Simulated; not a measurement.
`CC(N)[SeH]` → 2 C• + 7 H• + N• + Se•  (atomization)

Calculated with an electronic-structure code (gas phase, PBE0-D4/def2-TZVP geometries, no zero-point term in ΔE). CCSD(T)/CBS adds triple-zeta CCSD(T) − MP2 to the extrapolated MP2 energy (def2 sets, frozen cores). This one scheme is used for every species, atoms too. For atomizations the MP2-based limit and the directly extrapolated one differ by several kJ/mol either way, and by 10 to 25 for some Ge, Se and Sn compounds, so smaller differences from it don't rank the levels. Functionals use def2-TZVPP. No spin–orbit coupling; open shells (•) take unrestricted orbitals. Spin–orbit coupling would lower the free atoms: a little for C; clearly for Se. For Se outer-core shells are correlated without core-valence functions, so the limit isn't a true one: a few kJ/mol of doubt a bond, and 10 to 20 or more in all where bonds break to atoms. Scalar relativity is left out up to krypton. One conformer a species, not always the lowest.

`CC(N)[SeH]`:

Cartesian coordinates in Å:
```
C -1.079 0.051 -0.089
C 0.421 0.197 -0.240
N 1.136 0.625 0.937
Se 1.277 -1.514 -0.745
H -1.320 -0.697 0.670
H -1.510 1.010 0.220
H -1.556 -0.245 -1.026
H 0.653 0.901 -1.041
H 0.864 0.076 1.744
H 0.952 1.601 1.136
H 0.161 -2.004 -1.566
```

```json
{"level": "LDA (SPW92)", "ΔE (kJ/mol)": "4427.9"}
{"level": "B97M-V", "ΔE (kJ/mol)": "3843.6"}
{"level": "PBE0-D4", "ΔE (kJ/mol)": "3861.9"}
{"level": "ωB97X-V", "ΔE (kJ/mol)": "3858.1"}
{"level": "B2PLYP", "ΔE (kJ/mol)": "3804.6"}
{"level": "r2SCANh", "ΔE (kJ/mol)": "3816.7"}
{"level": "HF/def2-SVP", "ΔE (kJ/mol)": "2737.9"}
{"level": "SCS-MP2/def2-TZVPP", "ΔE (kJ/mol)": "3782.7"}
```

Question: What does CCSD(T)/CBS give? (An estimate is asked.)

Answer: The calculation gave: +3854.3 kJ/mol. The listed levels differ from it by 573.6, -10.7, 7.6, 3.8, -49.7, -37.6, -1116.4, -71.6 kJ/mol.

Largest T1 diagnostic among the species: 0.009.

The D4 term adds +34.6 kJ/mol with B3LYP and +17.9 kJ/mol with PBE0; it sums over pairs of atoms, weighted by their polarisabilities, and B3LYP, whose exchange is more repulsive, gets the larger term. From BLYP to BHLYP (50 % exact exchange), in def2-TZVPP and without D4, ΔE moves by −88.3 kJ/mol: exact exchange takes away binding that semilocal exchange gives to molecules. In def2-TZVPP, CCSD(T) changes the Hartree–Fock value by +1039.0 kJ/mol (the triples alone add +57.3 kJ/mol) and MP2 changes it by +1069.5 kJ/mol; breaking electron pairs costs correlation energy, which Hartree–Fock lacks.

B3LYP here is the variant with VWN-RPA as its local correlation; programs differ in this.

Wall times of runs on species here (11 atoms): PBE0-D4/def2-TZVPP single point, 2.3 s; CCSD(T)/def2-SVP single point, 6 s; wB97X-V/def2-TZVPP single point, 6.5 s; PBE0-D4/def2-TZVP relaxation, 22 s; PBE0-D4/def2-TZVP vibrational analysis, 1.9 min; CCSD(T)/def2-TZVPP single point, 2.2 min. They ran on 4 threads of Arm Neoverse V2. The hosts were shared with other jobs. The program was a development build.
